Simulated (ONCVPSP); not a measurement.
**PBEsol ONCV dataset for hafnium, scalar-relativistic all-electron reference.**

- Element: hafnium
- Generator: ONCVPSP 4.0.1
- Type: optimised norm-conserving Vanderbilt (ONCV)
- Functional: PBEsol
- Relativity: scalar-relativistic
- Frozen core: [Kr] 4d10 4f14
- Valence charge: 12
- Reference configuration: 5s2 5p6 5d2 6s2
- Partial waves: 5s+6s: rc 2.05 bohr, ncon 4, nbas 7, qcut 5.9 1/bohr, 2 projectors; 5p: rc 2.20 bohr, ncon 4, nbas 8, qcut 5.6 1/bohr, 1 projector; 5d: rc 2.80 bohr, ncon 5, nbas 10, qcut 6.8 1/bohr, local
- Local potential: the d channel
- Core correction: none

All-electron outer shells of the reference configuration (PBEsol, scalar-relativistic, ld1.x):

```csv
shell,level (eV),outermost node (bohr),outermost maximum (bohr)
5s,-67.04,0.55,1.01
5p,-35.59,0.60,1.16
4f,-16.86,–,0.45
6s,-5.13,1.37,2.89
5d,-2.71,0.67,1.69
```

(1) Does this generation succeed?

Results:

(1) No. ONCVPSP 4.0.1 stopped with "test_data: rc < rc(lloc) for l = 0. Not allowed.": the input breaks a rule of the program: no channel may have a smaller radius than the local channel.

Timing: the ONCVPSP run behind this lasted 0.01 s of wall time on one thread (processor not recorded).
